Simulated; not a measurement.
`ClB(Cl)I` and `CCB(Cl)Cl` differ in one atom or group.

PBE0-D4/def2-TZVP geometries, multiplicity 1. Each molecule was computed in one conformer, which needn't be the lowest.

Elements past krypton have def2 core potentials.

```csv
property,`ClB(Cl)I`
size of the dipole moment (PBE/def2-TZVPP) / D,0.09
LUMO energy (ωB97M-V/def2-TZVPP) / eV,0.08
LUMO energy (PBE0/def2-TZVPP) / eV,-1.99
HOMO–LUMO gap (ωB97M-V/def2-TZVPP) / eV,10.10
HOMO–LUMO gap (PBE0/def2-TZVPP) / eV,5.90
HOMO–LUMO gap (PBE/def2-TZVPP) / eV,3.87
```

What does the change do to each property? (An estimate is asked.)

The calculation gave: 
```csv
property,`CCB(Cl)Cl`,shift
size of the dipole moment (PBE/def2-TZVPP) / D,1.40,1.31
LUMO energy (ωB97M-V/def2-TZVPP) / eV,0.93,0.85
LUMO energy (PBE0/def2-TZVPP) / eV,-1.17,0.82
HOMO–LUMO gap (ωB97M-V/def2-TZVPP) / eV,12.06,1.96
HOMO–LUMO gap (PBE0/def2-TZVPP) / eV,7.70,1.80
HOMO–LUMO gap (PBE/def2-TZVPP) / eV,5.33,1.46
```

With PBE0 the HOMO falls by 0.98 eV and the LUMO rises by 0.82 eV, so the gap widens by about 1.80 eV. PBE moves the HOMO by -0.77 eV and ωB97M-V by -1.12 eV. The zero-point energy changes by 170.9 kJ/mol with +18 modes. Dipoles are sizes alone; their direction can turn.

Spin–orbit coupling is left out; it splits and shifts lone-pair levels of the heavy atoms by tenths of an eV.

Positive LUMOs are unbound, so they and the gaps depend on the basis.

Wall times of runs on species here (4 to 10 atoms): PBE0-D4/def2-TZVPP single point (2 runs), 2.8 to 3.2 s each; B97M-V/def2-TZVPP single point (2 runs), 6.5 to 8.5 s each; PBE0-D4/def2-TZVP relaxation (2 runs), 16 to 32 s each; PBE0-D4/def2-TZVP vibrational analysis (2 runs), 2.4 to 3.8 min each. They ran on 2 to 4 threads of Arm Neoverse V1 (where recorded). Some hosts were shared with other jobs. The program was a development build.
